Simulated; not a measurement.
All-electron atom: Au4+ in [Xe] 4f14 5d7. Calculated with a radial shooting solver on a logarithmic mesh with Libxc functionals: Dirac Kohn-Sham, PBE, spin-unpolarised, spherical densities, finite nucleus; open shells fill j = l - 1/2 first; Fermi nuclear charge, rms radius 5.4371 fm.

Unscreened Slater integrals over Kohn-Sham orbitals (hartree). Large and small components are both included.

integral,value
"F0(5d5/2,5d5/2)",0.64358
"F2(5d5/2,5d5/2)",0.33929
"F4(5d5/2,5d5/2)",0.22684
"F0(5d5/2,5d3/2)",0.65244
"F2(5d5/2,5d3/2)",0.34364
"G2(5d5/2,5d3/2)",0.34319
"G4(5d5/2,5d3/2)",0.22951
"F0(5d5/2,5p3/2)",0.71757
"F2(5d5/2,5p3/2)",0.36455
"G1(5d5/2,5p3/2)",0.44560
"G3(5d5/2,5p3/2)",0.27736
"F0(5d5/2,5p1/2)",0.73744
"G3(5d5/2,5p1/2)",0.25537
"F0(5d3/2,5d3/2)",0.66176
"F2(5d3/2,5d3/2)",0.34872
"F0(5d3/2,5p3/2)",0.73067
"F2(5d3/2,5p3/2)",0.37532
"G1(5d3/2,5p3/2)",0.46524
"G3(5d3/2,5p3/2)",0.28959
"F0(5d3/2,5p1/2)",0.75203
"G1(5d3/2,5p1/2)",0.43402
"F0(5p3/2,5p3/2)",0.83099
"F2(5p3/2,5p3/2)",0.44909
"F0(5p3/2,5p1/2)",0.86539
"G2(5p3/2,5p1/2)",0.45519
"F0(5p1/2,5p1/2)",0.90632

The calculation behind this took 0.14 s (wall time) on one thread of Arm Neoverse V2. The host was shared, so the time is rough.
